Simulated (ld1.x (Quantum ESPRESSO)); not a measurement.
## Pseudopotential generation for polonium: ultrasoft, PBE, non-relativistic.

polonium, ultrasoft, made with ld1.x (Quantum ESPRESSO) 7.5 (PBE, non-relativistic). Core [Xe] 4f14 5d10, reference 6s1.5 6p4.5. Waves: 6s (bound): rcut 1.20, rcutus 1.55 bohr; 6s channel at 4.25 Ry: rcut 1.20, rcutus 1.55 bohr; 6p (bound): rcut 1.70, rcutus 2.10 bohr; 6p channel at 3.05 Ry: rcut 1.70, rcutus 2.10 bohr. Local part: all-electron potential smoothed inside 1.40 bohr (lloc = -1). Core correction: a·sin(br)/r model core inside 1.55 bohr. Augmentation charge: built from norm-conserving waves at rcut, not smoothed further.

All-electron outer shells of the reference configuration (PBE, non-relativistic, ld1.x):

```csv
shell,level (eV),outermost node (bohr),outermost maximum (bohr)
5p,-100.03,0.49,0.88
5d,-38.19,0.50,0.99
6s,-13.50,1.07,2.03
6p,-6.01,1.15,2.36
```

(1) Does the generator finish with these settings?

Results:

(1) No. ld1.x (Quantum ESPRESSO) 7.5 stopped with "run_pseudo: Errors in PS-KS equation": the pseudo-atom solver did not find the valence states with the expected number of nodes, which is the usual sign of a ghost state. Before that it printed "Warning: n=1, l=0 expected 0 nodes, found 1".

Cost: the calculation behind this lasted 0.41 s of wall time on one thread (processor not recorded).
